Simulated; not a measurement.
`C/C=C(\F)[SiH3]` + `N=C(N)O` → `CNC(=N)O` + `C=C(F)[SiH3]`  (substitution at a C–C bond)

Program: an electronic-structure code. Geometries: PBE0-D4/def2-TZVP. ΔE: electronic, gas phase. CCSD(T)/CBS adds triple-zeta CCSD(T) − MP2 to the extrapolated MP2 energy (def2 sets, frozen cores). DFT in def2-TZVPP. One conformer a species, not always the lowest.

```json
{"level": "PBE0-D4", "ΔE (kcal/mol)": "9.4"}
{"level": "ωB97M-V", "ΔE (kcal/mol)": "8.8"}
{"level": "r2SCAN", "ΔE (kcal/mol)": "9.5"}
{"level": "MP2/def2-TZVPP", "ΔE (kcal/mol)": "9.2"}
```

Task: What does CCSD(T)/CBS give? (Best estimate.)

Result: the program gave: +8.8 kcal/mol. The listed levels differ from it by 0.6, 0.0, 0.7, 0.4 kcal/mol.

Largest T1 diagnostic among the species: 0.013.

CCSD(T)/CBS has its own doubt, a few kJ/mol and more with outer-core shells, so smaller differences from it don't rank the levels.

Wall-clock times of runs on species here: PBE0-D4/def2-TZVP vibrational analysis (3 runs), 64 s to 2.8 min each. They ran on 2 to 4 threads of Arm Neoverse V2 (where recorded). Some shared hosts; development build.
